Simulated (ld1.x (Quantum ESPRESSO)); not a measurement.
**radium: RRKJ pseudisation with LDA (PZ), scalar-relativistic reference atom.**

ld1.x (Quantum ESPRESSO) 7.5 input, shortened:

```
&input
   title='Ra', zed=88., rel=1, dft='PZ', iswitch=3,
   config='[Rn] 6d0 7s2 7p0'
 /
 &inputp
   pseudotype=2, tm=.false., lloc=2,
   nlcc=.true.
 /
3
7S  1  0   2.00   0.00  4.15  4.15  0.0
7P  2  1   0.00   0.00  4.20  4.20  0.0
6D  3  2   0.00   0.00  3.05  3.05  0.0
 &test
   configts(1)='6d0 7s2 7p0'
 /
```

All-electron outer shells of the reference configuration (LDA (PZ), scalar-relativistic, ld1.x):

| shell | level (eV) | outermost node (bohr) | outermost maximum (bohr) |
| --- | --- | --- | --- |
| 6s | -35.18 | 0.86 | 1.51 |
| 6p | -16.70 | 0.98 | 1.84 |
| 7s | -3.42 | 1.99 | 4.00 |
| 6d | -1.44 | 1.22 | 3.03 |
| 7p | -1.06 | 2.56 | 5.74 |

Q: Is a potential produced?

A: No. ld1.x (Quantum ESPRESSO) 7.5 stopped with "compute_chi: n is too large": the Bessel-function wave could not be built (negative determinant in compute_phi), and the routine for χ then failed on it.

The run behind this lasted 0.13 s of wall time on one thread (processor not recorded).
